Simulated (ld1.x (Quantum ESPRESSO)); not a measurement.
## Configuration tests for Br (PAW)

Br (Z = 35), PAW, made with ld1.x (Quantum ESPRESSO) 7.5 (PBE, scalar-relativistic). Core [Ne], reference 3s2 3p6 3d10 4s2 4p4.5 (charge +0.5). Waves: 3s (bound): rcut 0.80, rcutus 1.00 bohr; 4s (bound): rcut 0.80, rcutus 1.00 bohr; 3p (bound): rcut 0.75, rcutus 0.85 bohr; 4p (bound): rcut 0.75, rcutus 0.85 bohr; 3d (bound): rcut 0.50, rcutus 0.65 bohr; 3d channel at -1.55 Ry: rcut 0.50, rcutus 0.65 bohr. Local part: all-electron potential smoothed inside 0.50 bohr (lloc = -1). Core correction: a·sin(br)/r model core inside 0.65 bohr. Augmentation charge: BESSEL, radius 0.40 bohr.

Energies are relative to the spin-unpolarised reference configuration 3s2 3p6 3d10 4s2 4p4.5; without spin polarisation the order of configurations can differ from experiment.

Its overlap operator is not positive definite in a basis up to 400 Ry (lowest eigenvalue s -0.05, p -0.19), so the file is unfit for use: the generalised eigenproblem breaks down once the basis is large enough, and its test numbers describe a broken file.

```tsv
valence configuration	charge	ΔE all-electron (eV)	error AE − PS (meV)
3s2 3p6 3d10 4s2 4p5	0	-5.075	+0.3
3s2 3p6 3d10 4s2 4p4	+1	7.479	-0.6
3s2 3p6 3d10 4s2 4p3	+2	30.240	-2.1
3s1 3p6 3d10 4s2 4p5	+1	245.180	-34
3s2 3p6 3d10 4s1 4p6	0	7.296	+1.6
3s2 3p6 3d9 4s2 4p6	0	59.236	+98
3s2 3p6 3d10 4s2 4p1	+4	110.247	-0.2
```

Levels in the configuration 3s2 3p6 3d10 4s2 4p3:

```
level  all-electron (eV)  pseudo (eV)
   3s           -262.196     -262.180
   3p           -197.606     -197.594
   3d            -90.787      -90.778
   4s            -41.838      -41.832
   4p            -28.225      -28.222
```

The ghost test of this file was not conclusive.

The run behind this took 1.8 s (wall time) on one thread (processor not recorded).
